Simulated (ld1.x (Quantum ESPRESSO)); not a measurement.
## PBE TM dataset for niobium (Nb), scalar-relativistic all-electron reference.

- Element: niobium
- Generator: ld1.x (Quantum ESPRESSO) 7.5
- Type: norm-conserving Troullier–Martins (Kleinman–Bylander form)
- Functional: PBE
- Relativity: scalar-relativistic
- Frozen core: [Ar] 3d10
- Valence charge: 13
- Reference configuration: 4s2 4p6 4d3 5s2 5p0
- Partial waves: 4s (bound): rc 1.10 bohr; 4p (bound): rc 1.50 bohr; 4d (bound): rc 2.55 bohr
- Local potential: the d channel
- Core correction: a·sin(br)/r model core inside 0.85 bohr

Occupied shells without a wave of their own: 5s. They enter only through the test configuration that unscreens the potential, and ld1.x also counts them in the model core charge.

All-electron outer shells of the reference configuration (PBE, scalar-relativistic, ld1.x):

```csv
shell,level (eV),outermost node (bohr),outermost maximum (bohr)
3p,-349.45,0.17,0.39
3d,-198.92,–,0.33
4s,-60.83,0.53,1.04
4p,-36.82,0.54,1.12
5s,-4.68,1.40,3.00
4d,-4.64,0.55,1.45
5p,-1.46,1.61,3.95
```

Calculated quality:

```
Cutoffs needed           : 90 Ry and 160 Ry (the cutoffs (Ry, on a coarse ladder) from which the occupation-weighted sum of valence levels, in a spherical-Bessel basis at the reference potential, stays within 10 and 1 mRy of its value at 400 Ry)
Ghost test               : no extra level below or beside the all-electron valence levels (s, p, d, f tested) (spherical-Bessel basis up to 400 Ry, 20 bohr box)
Largest excitation error : -982 meV (all-electron minus pseudo) for 4s2 4p6 4d1 5s0 5p0, out of 7 test configurations
```

ld1.x takes every shell without a wave as core, so the model core holds the 5s electrons as well and exchange and correlation see them twice. This cancels in the reference configuration, but the file is broken for other ones, and its errors say nothing about a proper core correction.

Generation and tests took about 1.6 s on one core of a shared server CPU.
